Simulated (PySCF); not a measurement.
Compound: SbMe2Et, C4H11Sb.
Bonds: Sb1–C2, Sb1–C6, Sb1–C10, C10–C11. Hydrogens: H3, H4, H5 on C2; H7, H8, H9 on C6; H12, H13 on C10; H14, H15, H16 on C11.

The calculation used PBE0-D3(BJ)/def2-SVP geometry optimisation, gas phase, def2 core potentials past Kr in PySCF 2.14.0.

(1) What internal coordinates does the optimisation give?

## Answers

(1) 
```tsv
bond	length (Å)
Sb1–C2, Sb1–C6	2.172
Sb1–C10	2.185
C2–H3 and 5 like bonds	1.100
C10–C11	1.519
C10–H12, C10–H13	1.102
C11–H14, C11–H15, C11–H16	1.102
```

Bonds in one row agree within 0.01 Å and their mean is given. A selection of angles:
```tsv
angle	degrees
C2–Sb1–C6	94.4
C2–Sb1–C10	94.2
Sb1–C2–H3	109.9
H3–C2–H4	108.4
H3–C2–H5	109.3
Sb1–C10–C11	113.5
Sb1–C10–H12	106.7
C11–C10–H12	111.5
H12–C10–H13	107.1
C10–C11–H14	111.7
H14–C11–H15	107.0
```

Torsions: C2–Sb1–C10–C11 79° (synclinal). The mirror-image conformer, all signs reversed, is as good.

Sb1 (antimony bonded to 3 C) is pyramidal (angles 94.4°, 94.2° and 94.0°, sum 282.6°, 1.16 Å off the plane of its three neighbours).

Point group: C1 (no symmetry element, even within 0.4 Å). No PBE0-D3(BJ)/def2-SVP frequencies stand behind this structure, so it isn't proved a minimum. The numbers are those of one conformer.

The PBE0-D3(BJ)/def2-SVP geometry optimisation behind this (16 atoms in its input) took 53 s of wall time on one thread of Arm Neoverse V2, with a peak memory of 0.51 GiB. The host was shared with other jobs.
